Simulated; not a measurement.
Excited configurations of No: one electron is placed in a higher orbital outside [Rn] 5f14 7s1. The ground configuration is [Rn] 5f14 7s2. All-electron calculation, scalar-relativistic Kohn-Sham, r2SCAN, spin-polarised, spherical densities, finite nucleus; open shells are filled with parallel spins first (spin-orbit coupling, left out, can overturn this in heavy ions); meta-GGA in the generalised Kohn-Sham scheme; Fermi nuclear charge, rms radius 5.9 fm (estimated from 0.836 A^(1/3) + 0.57 fm). Program: a radial shooting solver on a logarithmic mesh with Libxc functionals. Excitation = E - E(ground); binding = E(ion) - E, where the ion is the core of charge +1; n* = 1/sqrt(2 binding) in atomic units, and the quantum defect is n - n*.

outer orbital,excitation (eV),binding (eV),eigenvalue (eV),<r> (bohr)
6d,3.294,3.142,-0.754,4.347
7p,2.833,3.603,-1.951,5.465
7d,5.091,1.345,-0.685,12.76

The Delta-SCF ionisation energy is 6.436 eV (NIST Atomic Spectra Database: 6.626 eV, measured). Self-interaction in the functional shifts the binding energies and quantum defects, so they are the method's values and not measured ones.

Timing: 5 timed runs behind this took 0.32 to 0.67 s of wall time each (median 0.33 s), on one thread (processor not recorded).
